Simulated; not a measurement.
`F[SiH2]C[SiH2]F` + PH₃ → `F[SiH2]P` + `C[SiH2]F` at 298.15 K and 1 bar (ligand exchange at the Si–C bond).

Calculated with an electronic-structure code (gas phase, PBE0-D4/def2-TZVP geometries, no zero-point term in ΔE). CBS: MP2 limit from def2 TZ/QZ plus the TZ coupled-cluster correction, frozen cores. This one scheme is used for every species. One conformer a species, not always the lowest.

| species | CCSD(T)/CBS energy (Eh) | H − E (kJ/mol) | S (J/(mol·K)) |
| --- | --- | --- | --- |
| `F[SiH2]C[SiH2]F` | -819.54869 | 198.9 | 363.9 |
| PH₃ | -342.72256 | 73.1 | 210.2 |
| `F[SiH2]P` | -732.27050 | 114.3 | 302.0 |
| `C[SiH2]F` | -430.00374 | 162.7 | 286.2 |

H − E and S are ideal-gas, rigid-rotor, harmonic terms from PBE0-D4/def2-TZVP, for one conformer and one mirror image of each species. 1 Eh = 2625.50 kJ/mol, R = 8.31446 J/(mol·K).

**Question.** By hand: ΔE, ΔH, ΔS and ΔG.

**Answer.** ΔE = (-732.27050) + (-430.00374) − (-819.54869) − (-342.72256) = -0.00299 Eh = -7.9 kJ/mol. Δ(H − E) = 114.3 + 162.7 − 198.9 − 73.1 = 5.0, so ΔH = -2.9 kJ/mol. ΔS = 302.0 + 286.2 − 363.9 − 210.2 = 14.1 J/(mol·K). ΔG = -2.9 − 298.15 × (14.1)/1000 = -7.1 kJ/mol.

**Question.** By hand: the equilibrium constant, and the temperature at which ΔG would vanish if ΔH and ΔS stayed fixed.

**Answer.** log₁₀ K = −ΔG/(RT ln 10) = 1.2. ΔH and −TΔS have one sign here, so there is no such temperature.

TΔS isn't small against ΔH here. A doubt of 5 kJ/mol in ΔE shifts log₁₀ K by 0.9 here. Other conformers and mirror images would add mixing entropy, several J/(mol·K) or more a flexible species. Modes under 60 cm⁻¹, often nearly free rotors, make the harmonic entropy too high. These are equilibria of isolated gas molecules and say nothing of rates. Largest T1 diagnostic: 0.013 (customary marks: 0.02 for closed shells, 0.045 for open ones).

Wall-clock times of runs on species here (4 to 11 atoms): PBE0-D4/def2-TZVP relaxation (4 runs), 2.5 to 18 s each; PBE0-D4/def2-TZVP vibrational analysis (4 runs), 8.5 to 99 s each. They ran on 2 to 4 threads of various AMD EPYC and Arm Neoverse processors (where recorded). Some hosts were shared, so the times are rough. The program was a development build.
